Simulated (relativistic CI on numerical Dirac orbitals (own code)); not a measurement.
# Inner-shell lines of Er XLVIII

Calculated at this level of theory: Dirac-Coulomb-Breit CI, KLI orbitals optimised for each configuration, a model potential for QED, unscaled Slater integrals (own radial code, finite nucleus).

CI space (outside the closed core 1s2 2s2 3s2 3p6): 2p⁶3d³, 2p⁵3d⁴, 2p⁵3d³4s. Levels of other configurations are missing.

The table holds the strongest lines. The upper levels have an inner-shell vacancy. Auger decay, open to those above the ionisation limit, is not computed, and radiative decays to configurations outside the model are missing too. Absolute energies can be off by a few tenths of a per cent, so close lines can change order. LS names give the leading component, which can be well under half, for lower levels too. Brackets number the levels in order of energy.

```csv
E (eV),Upper,Lower,A (s⁻¹),gA (s⁻¹)
7209.5,2p⁵3d⁴ ²H°9/2 [61],2p⁶3d³ ²G7/2 [4],4.65e+14,4.65e+15
7217.3,2p⁵3d⁴ ²H°11/2 [67],2p⁶3d³ ²H9/2 [5],3.86e+14,4.63e+15
7217.7,2p⁵3d⁴ ²G°9/2 [131],2p⁶3d³ ²G9/2 [17],1.06e+15,1.06e+16
7218.1,2p⁵3d⁴ ²D°5/2 [115],2p⁶3d³ ²F5/2 [14],8.20e+14,4.92e+15
7218.2,2p⁵3d⁴ ²G°9/2 [116],2p⁶3d³ ²F7/2 [15],5.14e+14,5.14e+15
7218.3,2p⁵3d⁴ ²F°5/2 [126],2p⁶3d³ ²D3/2 [16],9.47e+14,5.68e+15
7220.5,2p⁵3d⁴ ²D°5/2 [134],2p⁶3d³ ²D5/2 [19],1.09e+15,6.51e+15
7220.8,2p⁵3d⁴ ²F°7/2 [117],2p⁶3d³ ²F7/2 [15],7.12e+14,5.70e+15
7222.1,2p⁵3d⁴ ⁴G°5/2 [34],2p⁶3d³ ⁴F3/2 [1],1.40e+15,8.41e+15
7222.5,2p⁵3d⁴ ²H°11/2 [111],2p⁶3d³ ²H11/2 [12],1.37e+15,1.65e+16
7225.7,2p⁵3d⁴ ²H°9/2 [108],2p⁶3d³ ⁴F9/2 [9],1.28e+15,1.28e+16
7225.9,2p⁵3d⁴ ²G°7/2 [73],2p⁶3d³ ²G7/2 [4],1.42e+15,1.14e+16
7226.4,2p⁵3d⁴ ²D°5/2 [93],2p⁶3d³ ⁴P5/2 [7],1.33e+15,7.97e+15
7227.2,2p⁵3d⁴ ²H°9/2 [76],2p⁶3d³ ²H9/2 [5],1.31e+15,1.31e+16
7228.3,2p⁵3d⁴ ⁴F°3/2 [37],2p⁶3d³ ⁴F3/2 [1],1.39e+15,5.56e+15
7228.7,2p⁵3d⁴ ²F°5/2 [77],2p⁶3d³ ²G7/2 [4],1.32e+15,7.93e+15
7229.3,2p⁵3d⁴ ⁴D°5/2 [107],2p⁶3d³ ⁴F7/2 [8],1.05e+15,6.29e+15
7229.6,2p⁵3d⁴ ²F°5/2 [118],2p⁶3d³ ²D5/2 [13],1.20e+15,7.19e+15
7232.2,2p⁵3d⁴ ²F°7/2 [80],2p⁶3d³ ²H9/2 [5],8.08e+14,6.46e+15
7232.9,2p⁵3d⁴ ⁴G°5/2 [70],2p⁶3d³ ⁴F5/2 [2],9.23e+14,5.54e+15
7233.1,2p⁵3d⁴ ²D°5/2 [125],2p⁶3d³ ²F7/2 [15],1.37e+15,8.23e+15
7233.1,2p⁵3d⁴ ²G°7/2 [114],2p⁶3d³ ⁴F9/2 [9],1.05e+15,8.41e+15
7234.4,2p⁵3d⁴ ²P°3/2 [99],2p⁶3d³ ⁴P5/2 [7],1.21e+15,4.86e+15
7237.0,2p⁵3d⁴ ²G°9/2 [122],2p⁶3d³ ²H11/2 [12],1.60e+15,1.60e+16
7238.2,2p⁵3d⁴ ²F°7/2 [133],2p⁶3d³ ²G9/2 [17],1.68e+15,1.35e+16
8070.2,2p⁵3d⁴ ²H°9/2 [140],2p⁶3d³ ²H9/2 [5],6.12e+14,6.12e+15
8081.3,2p⁵3d⁴ ⁴F°9/2 [181],2p⁶3d³ ²G9/2 [17],7.62e+14,7.62e+15
8081.8,2p⁵3d⁴ ²H°11/2 [161],2p⁶3d³ ²H11/2 [12],1.07e+15,1.29e+16
8082.9,2p⁵3d⁴ ²F°7/2 [163],2p⁶3d³ ²D5/2 [13],6.01e+14,4.81e+15
8084.9,2p⁵3d⁴ ²H°11/2 [182],2p⁶3d³ ²G9/2 [17],9.23e+14,1.11e+16
8085.6,2p⁵3d⁴ ²F°7/2 [193],2p⁶3d³ ²D5/2 [19],8.28e+14,6.62e+15
8086.1,2p⁵3d⁴ ²G°7/2 [158],2p⁶3d³ ⁴F9/2 [9],8.37e+14,6.69e+15
8086.9,2p⁵3d⁴ ²F°7/2 [184],2p⁶3d³ ²G9/2 [17],7.33e+14,5.87e+15
8089.4,2p⁵3d⁴ ²F°7/2 [144],2p⁶3d³ ²H9/2 [5],1.05e+15,8.36e+15
8093.4,2p⁵3d⁴ ²G°9/2 [166],2p⁶3d³ ²H11/2 [12],6.90e+14,6.90e+15
```

Run time: the run behind this needed 0.51 s of wall time on one thread (processor not recorded).
